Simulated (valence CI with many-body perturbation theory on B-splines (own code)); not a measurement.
# Og85+ in brief

Calculated by valence CI with perturbative core correlation (CI+MBPT): five valence electrons over a frozen Dirac-Fock core [Ar] 3d10, a basis of 9 s, 9 p, 8 d, 6 f, 3 g, 1 h functions for each j, with the one-electron correlation potential Σ1 (screened to all orders), the two-electron term Σ2, the three-electron term Σ3, Breit, model QED; selected single and double excitations, second order for the rest (own B-spline code, finite nucleus).

The last digits are not significant, and no measured levels were compared; by estimate large intervals hold to a few tenths of a per cent, small ones and those within an open d or f shell to about a per cent. Among the levels kept, up to 640 cm⁻¹ of a level comes from second order outside the variational space, and about a tenth of that is noise between levels of different J, which matters for small intervals. The start configuration was taken from a lighter ion of the sequence.

Levels are named by their leading jj configuration (3d3/2^4 stands for four electrons in 3d with j = 3/2), which in mixed levels can hold well under half, so a name can repeat and another be missing.

Rates and lifetimes use the calculated energies. Strong lines usually hold to 10 to 20 %, long lifetimes can be off by a factor of two.

(1) What is the ground level?

(2) What are the static dipole polarisabilities of the lowest levels?

(3) Among levels below 18225 × 10³ cm⁻¹, which E1 lines absorb most strongly from the ground level?

(4) Where does the other parity begin?

(5) Name the longest-lived excited levels whose lifetime is computed, and their main decay.

(6) What is the ionisation energy?

(7) How well does LS coupling describe the low levels?

## Answers

(1) (4s^2 4p1/2^2 4p3/2) J=3/2, composition 50 % 4s²4p³ ²P° + 28 % 4s²4p³ ²D° + 23 % 4s²4p³ ⁴S°, g = 1.321.

(2) (4s^2 4p1/2^2 4p3/2) J=3/2 0.00216 (tensor 3.8e-05) bohr³, of which the core gives 0.000214.

(3) to (4s^2 4p1/2 4p3/2 4d3/2) J=5/2 at 0.7474 nm, f = 1.05; to (4s^2 4p1/2 4p3/2 4d3/2) J=3/2 at 0.7456 nm, f = 1.02; to (4s 4p1/2^2 4p3/2^2) J=3/2 at 0.7971 nm, f = 0.493.

(4) At (4s^2 4p1/2^2 4d3/2) J=3/2, 2611.1 × 10³ cm⁻¹.

(5) (4s^2 4p1/2 4p3/2 4d5/2) J=9/2 at 14920 × 10³ cm⁻¹ lives 154 ps, mostly by E2 to (4s^2 4p1/2^2 4d5/2) J=5/2; (4s^2 4p1/2 4p3/2^2) J=1/2 at 10661 × 10³ cm⁻¹ lives 71.8 ps, mostly by M1 to (4s^2 4p1/2^2 4p3/2) J=3/2.

(6) 7580.2 eV.

(7) Among the lowest 20 levels the leading LS term, summed over configurations, holds 54 % on average. For single configurations the figures are 53 % in LS and 98 % in jj coupling. Terms mix most in the J = 5/2 level at 14880 × 10³ cm⁻¹, where the leading one holds 29 %.

Cost: the run behind this needed 6.9 min of wall time on one thread of Arm Neoverse N1. The host was shared, so the time is rough.
